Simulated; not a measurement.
Values are calculated unless marked as measured or tabulated.
Species: Bk LXXVIII. Configuration: [Ar] 3d2.

Level of theory: Dirac Kohn-Sham, PBE, spin-unpolarised, spherical densities, finite nucleus; open shells fill j = l - 1/2 first; Fermi nuclear charge, rms radius 5.82 fm (estimated from 0.836 A^(1/3) + 0.57 fm) (a radial shooting solver on a logarithmic mesh with Libxc functionals).

Energy parts (eV):
part                       energy
total                  -680753.94
kinetic                 900726.28
electron-nucleus      -1641177.88
Hartree                  67309.47
exchange-correlation     -7611.80

Orbitals (lengths in bohr, moments of r in powers of bohr; r(max) is where P^2 peaks; r(90%) holds 90 % of the orbital's charge):
orbital  occ.  eigenvalue (eV)  <1/r>      <r^2>    r(max)  r(90%)
1s1/2       2        -138360.4  135.0  0.0002248  0.007361  0.0235
2s1/2       2        -31591.20  34.81   0.003238   0.04459  0.0821
2p1/2       2        -30830.15  34.78   0.002198   0.03128  0.0707
2p3/2       4        -25770.50  24.41   0.003317   0.04079  0.0848
3s1/2       2        -12225.49  13.30    0.01931    0.1229   0.191
3p1/2       2        -11923.55  13.21    0.01702    0.1129   0.182
3p3/2       4        -10593.36  10.39    0.02183    0.1300   0.204
3d3/2       2        -10190.25  10.24    0.01578   0.09833   0.179
3d5/2       0        -9913.382  9.706    0.01702    0.1028   0.185

The highest occupied level is 3d3/2 at -10190.3 eV. For comparison, the ionisation energy in NIST's Atomic Spectra Database is 10280 eV (theoretical). In exact Kohn-Sham theory the highest level is minus the ionisation energy, but local and semilocal functionals leave it too shallow, through self-interaction and a potential that decays too fast; potentials with the right tail come closer. The electron density at the nucleus is 9.379e+06 e/bohr^3.

Beside tabulated values, note that spin-unpolarised runs miss the spin-polarisation part of the exchange energy of open shells.

Cost: the calculation behind this needed 0.07 s on one thread (processor not recorded).
